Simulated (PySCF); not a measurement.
C₄H₉FSi, SMILES [SiH3]/C(=C/CC)F. Heavy atoms are numbered as in [CH3:1][CH2:2]/[CH:3]=[C:4](\[F:5])[SiH3:6]. Hydrogens are named by the atom that carries them.

Coordinates come from a PBE0-D3(BJ)/def2-SVP optimisation. The structure was generated by enumeration; whether it is a known compound was not checked. Other conformers were not sampled.

Computed with PBE/def2-TZVP (PySCF).

ESP charges are fitted to the potential on shells at 1.4 to 2.0 van der Waals radii. Atomic charges (e), one atom of each kind:

```tsv
atom	meta-Löwdin	ESP fit	Mulliken	IAO
C1 (CH3)	-0.34	-0.40	-0.36	-0.42
C2 (CH2)	-0.20	0.33	-0.13	-0.26
C3 (CH)	-0.15	-0.36	-0.20	-0.18
C4	0.04	0.10	0.13	0.00
F5	-0.25	-0.12	-0.17	-0.26
Si6 (SiH3)	0.41	0.05	0.11	0.55
H on C1	0.11	0.10	0.11	0.14
H on C2	0.12	-0.01	0.10	0.15
H on C3	0.13	0.16	0.11	0.16
H on Si6	-0.07	-0.02	-0.02	-0.10
```

Computed Mayer and Wiberg (Löwdin basis) orders of the bonds:
```json
[
 {"bond": "C1–C2", "Mayer": "1.00", "Wiberg": "1.29"},
 {"bond": "C2–C3", "Mayer": "0.99", "Wiberg": "1.24"},
 {"bond": "C3–C4", "Mayer": "1.78", "Wiberg": "1.98"},
 {"bond": "C4–F5", "Mayer": "1.04", "Wiberg": "1.70"},
 {"bond": "C4–Si6", "Mayer": "1.02", "Wiberg": "1.12"}
]
```
